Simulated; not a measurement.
Q: These are the eigenvalues of the occupied orbitals of an atom or ion with whole-number occupations (eV). Method: scalar-relativistic Kohn-Sham, r2SCAN, spin-polarised, spherical densities, finite nucleus; meta-GGA in the generalised Kohn-Sham scheme; Fermi nuclear charge, rms radius of each element as measured or else 0.836 A^(1/3) + 0.57 fm; computed with a radial shooting solver on a logarithmic mesh with Libxc functionals.

orbital  eigenvalue
1s down   -128902.9
1s up     -128902.9
2s down   -24593.25
2s up     -24593.24
2p up     -20132.82
2p down   -20132.82
3s up     -6359.001
3s down   -6358.010
3p up     -5129.301
3p down   -5128.258
3d up     -4126.681
3d down   -4125.888
4s up     -1716.838
4s down   -1716.384
4p up     -1314.402
4p down   -1314.117
4d up     -931.0164
4d down   -930.6521
4f up     -534.5200
4f down   -533.7080
5s up     -439.5730
5s down   -436.7527
5p up     -313.1586
5p down   -309.2541
5d up     -184.2028
5d down   -179.4932
6s up     -113.2458
6s down   -109.6927
6p up      -79.4684
6p down    -77.0768
5f up      -64.5578

Which element is it, and in what charge state? The configuration may be excited. Open shells, if any, are filled with parallel spins first.

A: Z = 96, curium, charge +5: Cm5+ in [Rn] 5f5. The list shows which subshells hold electrons but not how many an open one holds; the 1s level, -4737.1 hartree, gives Z - s = 97.3 by -(Z - s)^2/2, which with screening and relativity narrows Z to a few neighbours, and the depths of the outer levels then fix element, charge and occupations together.

Cost: the run behind this needed 0.31 s of wall time on one thread (processor not recorded).
